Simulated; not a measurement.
```yaml
crystal:
  periodic: [false, false, false]
  atoms:
    - {symbol: Al, position_ang: [1.203700, 0.235394, 1.455666]}
    - {symbol: Al, position_ang: [-1.317902, -0.868827, 1.064727]}
    - {symbol: Al, position_ang: [2.186240, -0.774167, -0.989068]}
    - {symbol: Al, position_ang: [-0.864191, 1.892081, 0.228184]}
    - {symbol: Al, position_ang: [-0.599394, -1.991578, -1.418452]}
    - {symbol: As, position_ang: [0.816020, -2.150657, 0.815507]}
    - {symbol: As, position_ang: [1.559316, 1.850537, -0.491763]}
    - {symbol: As, position_ang: [-2.213548, 0.198328, -1.077399]}
    - {symbol: As, position_ang: [-0.850287, 1.042888, 2.524877]}
    - {symbol: As, position_ang: [0.080046, 0.566001, -2.112290]}
basis:
  gaussian: {orbitals: def2-TZVP}
magnetization: {spin_polarized: true, initial_magnetization: 2}
hamiltonian: {xc: pbe0, dispersion: d4}
scf: {omitted_lower_state_checks: [starts]}
output: {orbitals: {seedname: orbitals}}
```

```sh
$ dft run in.yaml --threads 4 --pin off --events-out ev --progress --plain --max-ram 6963MiB
```

Task: Does this run fit into the memory that it is given?

Result: No. It has 425 basis functions, and the program plans for 9 GiB where 7 GiB are given.

Timing: the PBE0-D4/def2-TZVP single point behind this (10 atoms in its input) lasted 9 s of wall time on 4 threads of Arm Neoverse V1. The host was shared with other jobs. The program was a development build.
